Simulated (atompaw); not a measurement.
# Building the PAW (atompaw) potential for H (PBEsol, scalar-relativistic).

Input for atompaw 4.2.0.5:

```
H 1
GGA-PBESOL scalarrelativistic loggrid 1500 logderivrange -2 5 176
1 0 0 0 0 0
1 0 1
0 0 0
v
1
0.75 0.65 0.60 0.40
y
0.75
n
y
0.15
n
custom polynom vanderbiltortho besselshape
2 -0.5 ultrasoft
0.70
0.70
0.75
PWSCFOUT
UPFDX 0.0125d0 UPFXMIN -7.d0 UPFZMESH 1.d0
END
```

Command:

```bash
atompaw < H.input > H.log
```

Resulting log (summary file):

```
Completed calculations for H (AE)

 Exchange-correlation type: GGA, Perdew-Burke-Ernzerhof modified (PBEsol)

 Radial integration grid is logarithmic
 r0 =   6.3033849E-03 h =   6.3033849E-03   n =      1500 rmax =   8.0000000E+01

 Scalar relativistic calculation

 AEatom converged in  19 iterations
   nz     =   1.00
   delta  =       1.195890242575E-18

 All Electron Orbital energies:
  n  l      occupancy      energy
  1  0      1.0000000E+00 -4.6539246E-01

 Total energy
   Total                    :       -0.89979651018982

 ---
 Completed calculations for H (SC)

 Exchange-correlation type: GGA, Perdew-Burke-Ernzerhof modified (PBEsol)

 Radial integration grid is logarithmic
 r0 =   6.3033849E-03 h =   6.3033849E-03   n =      1500 rmax =   8.0000000E+01

 Scalar relativistic calculation

 SCatom converged in   1 iterations
   nz     =   1.00
   delta  =       3.480550954551E-20

 Valence Electron Orbital energies:
  n  l      occupancy      energy
   1  0      1.0000000E+00 -4.6539246E-01

 Total energy
   Total                    :       -0.89979651018981
   Valence                  :       -0.89979651018981

 PAW parameters:
       lmax =            1
         rc =   0.74766911377562206
        irc =          760
   rc_shape =   0.64591407988113669
    rc_vloc =   0.59839961166711131
    rc_core =   0.39765860558492533
   Vloc: Non norm-conserving form with l= 2;e=  -5.0000E-01
   Projector type: polynomial pseudization + Vanderbilt ortho.
   Bessel compensation charge shape zeroed at   6.4591E-01

 Number of basis functions     3
 No.   n  nodes  l      Energy         Cp coeff         Occ
  1    1    0    0   -0.4653925E+00  0.4649593E+05  0.1000000E+01
  2  999    1    0    0.7500000E+00  0.1542623E+05  0.0000000E+00
  3  999    0    1    0.1500000E+00 -0.1954124E+03  0.0000000E+00

 Eigenvalues of overlap operator (in the basis of projectors):
    1        3.05158667E+00
    2        1.78366237E+01
    3        6.42848529E+04

 Orbital leakage outside PAW augmentation regions
   orb  is_core?  %out_of_sphere
   1 0    F          83.21

 Summary of PAW energies
   Total valence energy     :     -0.89980231242154
   Smooth energy            :      2.17438300042010
   One center               :     -3.07418531284164
   Smooth kinetic           :      0.84507487003860
   Vloc energy              :      0.00174530179661
   Smooth exch-corr         :     -0.47541021508781
   One-center xc            :     -0.00395067591729
```

The run took about 0.18 s on one core of a shared server CPU.
